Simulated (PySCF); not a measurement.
The aim was a calculation of CHCl2, doublet, geometry from GFN2-xTB with MP2/3-21G (PySCF).

Input for PySCF:
```python
from pyscf import gto, scf, mp

mol = gto.Mole()
mol.atom = '''
C     0.14277263   -0.00896264    0.68359394
Cl    0.08577394    0.43058912    0.43469187
Cl   -0.05344861   -1.45182812   -0.18290682
H     0.85478161   -0.02071447    1.49120632
'''
mol.basis = '3-21g'
mol.spin = 1
mol.verbose = 4
mol.build()

mf = scf.UHF(mol)
mf.kernel()

pt = mp.MP2(mf)
pt.kernel()
print('E(MP2) = %.10f' % pt.e_tot)
mf.analyze()
```

It wrote (shortened):

```
PySCF version 2.14.0

[INPUT] verbose = 4
[INPUT] num. atoms = 4
[INPUT] num. electrons = 41
[INPUT] charge = 0
[INPUT] spin (= nelec alpha-beta = 2S) = 1
[INPUT] symmetry False subgroup None
[INPUT] Mole.unit = angstrom
[INPUT] Symbol           X                Y                Z      unit          X                Y                Z       unit  Magmom
[...]
nuclear repulsion = 228.272204439064
number of shells = 21
number of NR pGTOs = 72
number of NR cGTOs = 37
basis = 3-21g
ecp = {}

******** <class 'pyscf.scf.uhf.UHF'> ********
method = UHF
initial guess = minao
damping factor = 0
level_shift factor = 0
DIIS = <class 'pyscf.scf.diis.CDIIS'>
diis_start_cycle = 1
diis_space = 8
diis_damp = 0
SCF conv_tol = 1e-09
SCF conv_tol_grad = None
SCF max_cycles = 50
direct_scf = True
direct_scf_tol = 1e-13
number electrons alpha = 21  beta = 20
Set gradient conv threshold to 3.16228e-05
init E= -951.614882889273

cycle= 1 E= -940.341093734152  delta_E= 11.3  |g|= 0.354  |ddm|= 5.51
cycle= 2 E= -940.412246593177  delta_E= -0.0712  |g|= 0.12  |ddm|= 2.11
cycle= 3 E= -940.420650612509  delta_E= -0.0084  |g|= 0.0352  |ddm|= 0.786
cycle= 4 E= -940.422149112493  delta_E= -0.0015  |g|= 0.0134  |ddm|= 0.269
cycle= 5 E= -940.422942216946  delta_E= -0.000793  |g|= 0.0134  |ddm|= 0.151
cycle= 6 E= -940.422835997802  delta_E= 0.000106  |g|= 0.0131  |ddm|= 0.019
cycle= 7 E= -940.421382552398  delta_E= 0.00145  |g|= 0.00665  |ddm|= 0.371
cycle= 8 E= -940.421257271182  delta_E= 0.000125  |g|= 0.00334  |ddm|= 0.202
cycle= 9 E= -940.421312552131  delta_E= -5.53e-05  |g|= 0.00189  |ddm|= 0.127
cycle= 10 E= -940.421333986152  delta_E= -2.14e-05  |g|= 0.00138  |ddm|= 0.0306
cycle= 11 E= -940.421356780887  delta_E= -2.28e-05  |g|= 0.000666  |ddm|= 0.0551
cycle= 12 E= -940.421360695552  delta_E= -3.91e-06  |g|= 0.000246  |ddm|= 0.0273
cycle= 13 E= -940.421361111081  delta_E= -4.16e-07  |g|= 0.000143  |ddm|= 0.00715
cycle= 14 E= -940.42136125177  delta_E= -1.41e-07  |g|= 0.000105  |ddm|= 0.00272
cycle= 15 E= -940.421361367182  delta_E= -1.15e-07  |g|= 6.57e-05  |ddm|= 0.00321
cycle= 16 E= -940.421361420221  delta_E= -5.3e-08  |g|= 3.17e-05  |ddm|= 0.00283
cycle= 17 E= -940.421361431103  delta_E= -1.09e-08  |g|= 1.67e-05  |ddm|= 0.00138
cycle= 18 E= -940.421361433306  delta_E= -2.2e-09  |g|= 1.39e-05  |ddm|= 0.000489
cycle= 19 E= -940.42136143449  delta_E= -1.18e-09  |g|= 1.39e-05  |ddm|= 0.000302
cycle= 20 E= -940.421361434541  delta_E= -5.18e-11  |g|= 1.4e-05  |ddm|= 1.49e-05
[...]
converged SCF energy = -940.421361435422  <S^2> = 0.77050725  2S+1 = 2.0204032
E(UMP2) = -940.58355676111  E_corr = -0.162195325687361
E(SCS-UMP2) = -940.579607436929  E_corr = -0.158246001506629
E(MP2) = -940.5835567611
Total Energy =                        -940.421361435422341
[...]
Two-electron Energy =                  560.304980813540055
Two-electron Coulomb Energy =          622.480019311326600
DFT Exchange-Correlation Energy =      -62.175038497786545
**** MO energy ****
                             alpha | beta                alpha | beta
[...]
To work with the spin densities directly, `use mulliken_meta_spin()` only printing them here.

 ** Mulliken spin pop alpha/beta on meta-lowdin orthogonal AOs **
 ** Mulliken Spin Density (per AO)  **
spin_pop of  0 C 1s        0.00002
spin_pop of  0 C 2s        0.00270
spin_pop of  0 C 3s        0.00101
spin_pop of  0 C 2px       0.12438
spin_pop of  0 C 2py       0.02007
spin_pop of  0 C 2pz       0.04167
spin_pop of  0 C 3px       0.01013
spin_pop of  0 C 3py       0.00005
spin_pop of  0 C 3pz       0.00272
spin_pop of  1 Cl 1s       -0.00000
spin_pop of  1 Cl 2s        0.00001
spin_pop of  1 Cl 3s       -0.00139
spin_pop of  1 Cl 4s        0.00105
spin_pop of  1 Cl 2px       0.00012
spin_pop of  1 Cl 2py       0.00002
spin_pop of  1 Cl 2pz       0.00004
spin_pop of  1 Cl 3px       0.50781
spin_pop of  1 Cl 3py       0.04530
spin_pop of  1 Cl 3pz       0.17084
spin_pop of  1 Cl 4px       0.03394
spin_pop of  1 Cl 4py       0.00201
spin_pop of  1 Cl 4pz       0.00952
spin_pop of  2 Cl 1s        0.00000
spin_pop of  2 Cl 2s        0.00000
spin_pop of  2 Cl 3s       -0.00111
spin_pop of  2 Cl 4s        0.00040
spin_pop of  2 Cl 2px       0.00000
spin_pop of  2 Cl 2py      -0.00000
spin_pop of  2 Cl 2pz      -0.00000
spin_pop of  2 Cl 3px      -0.00137
spin_pop of  2 Cl 3py      -0.01346
spin_pop of  2 Cl 3pz      -0.04858
spin_pop of  2 Cl 4px       0.00091
spin_pop of  2 Cl 4py      -0.00002
spin_pop of  2 Cl 4pz      -0.00000
spin_pop of  3 H 1s        0.08640
spin_pop of  3 H 2s        0.00481
 ** Mulliken Spin Density (per atom)  **
spin density of  0 C =      0.20276
spin density of  1 Cl =      0.76927
spin density of  2 Cl =     -0.06324
spin density of  3 H =      0.09121
 ** Mulliken pop alpha/beta on meta-lowdin orthogonal AOs **
 ** Mulliken pop       alpha | beta **
[...]
In total            21.00000 | 20.00000
 ** Mulliken atomic charges   ( Nelec_alpha | Nelec_beta ) **
charge of  0C =     -0.75285  (     3.47781      3.27505 )
charge of  1Cl =      1.29945  (     8.23491      7.46564 )
charge of  2Cl =     -0.56886  (     8.75281      8.81605 )
charge of  3H =      0.02227  (     0.53447      0.44326 )
Dipole moment(X, Y, Z, Debye):  0.88715,  4.79484,  2.91691
```

Why isn't this the intended calculation, and what should change?

Atom 2 was placed far too close to atom 1. The run ends without an error, but with the wrong result: -940.58356 Eh against -952.91927 Eh for the correct input (12.34 Eh). Signs: nuclear repulsion 228.27 Eh in place of 126.80 Eh; <S^2> 0.77 in place of 0.76; MP2 correlation energy -0.1622 Eh in place of -0.1749 Eh. Mend: move it back to a bonding distance.
```diff
-Cl    0.08577394    0.43058912    0.43469187
+    Cl   -0.04722300    1.45620990   -0.14607964
```
